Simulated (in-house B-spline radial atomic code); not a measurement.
# wB97X excitations of Fr+

Method: wB97X. Computed with a B-spline radial code for spherical atoms: linear response of the closed shell [Xe] 4f14 5d10 6s2 6p6 with the functional's adiabatic kernel; scalar-relativistic (spin-free one-electron X2C), finite nucleus, no spin-orbit coupling, no double excitations, S, P, D and F terms only; shells from n = 4 respond. Only terms of natural parity with L up to 3 were computed.

Spin-orbit coupling is strong here, so these LS terms don't match observed levels.

Command:
```bash
python run_td.py task.json out
```
Settings (radii: box in bohr, nucleus in fm):
```
Z                        87
electrons                86
configuration            [Xe] 4f14 5d10 6s2 6p6
hamiltonian              x2c
method                   wb97x
box_radius               41.61
rms_radius               5.6951
intervals                73
```

Time taken, with all properties: 14 s on 1 thread of Arm Neoverse N1, on a shared host.

The lowest states, in the order of their Tamm-Dancoff energies; the method's threshold (minus the highest occupied level) is 21.096 eV. Labels give the largest channel, * marks a mixed state, and oscillator strengths are full-response dipole values. Semilocal kernels can invert the small singlet-triplet splittings of Rydberg terms. Energies in eV:

| state | full response | Tamm-Dancoff | oscillator strength |
| --- | --- | --- | --- |
| 6p → 7s 3P | 12.097 | 12.106 | - |
| 6p → 7s 1P | 12.239 | 12.254 | 0.597 |
| 6p → 6d 3P | 13.322 | 13.360 | - |
| 6p → 6d 3F | 13.429 | 13.486 | - |
| 6p → 6d 1F | 13.836 | 13.853 | - |
| 6p → 7p 3S | 14.442 | 14.455 | - |
| 6p → 7p 3D | ? | ? | - |
| 6p → 7p 1D | 14.897 | 14.904 | - |
| 6p → 7p 1S | 15.364 | 15.426 | - |
| 6p → 6d 1P | 15.280 | 15.490 | 2.78 |
| 6p → 8s 3P | 16.575 | 16.580 | - |
| 6p → 8s 1P | ? | ? | ? |
| 6p → 7d 3P | 17.149 | 17.156 | - |
| 6p → 7d 3F | 17.202 | 17.212 | - |
| 6p → 7d 1F | 17.385 | 17.387 | - |
| 6p → 5f 3D | 17.459 | 17.471 | - |

Task: Where does 6p → 8s 1P lie?

Result: At 16.717 eV in full response, 16.722 eV in Tamm-Dancoff, oscillator strength 0.186.

Task: Where does 6p → 7p 3D lie?

Result: At 14.796 eV in full response, 14.806 eV in Tamm-Dancoff.

Task: How large is the singlet-triplet splitting of 6p → 7s (P terms) in Tamm-Dancoff?

Result: 0.147 eV, from the unrounded values.

Task: What polarisabilities and dispersion coefficient does the method give?

Result: Dipole 20.24 bohr³, quadrupole 122.2 bohr⁵, C6 209 hartree·bohr⁶ for two such species.
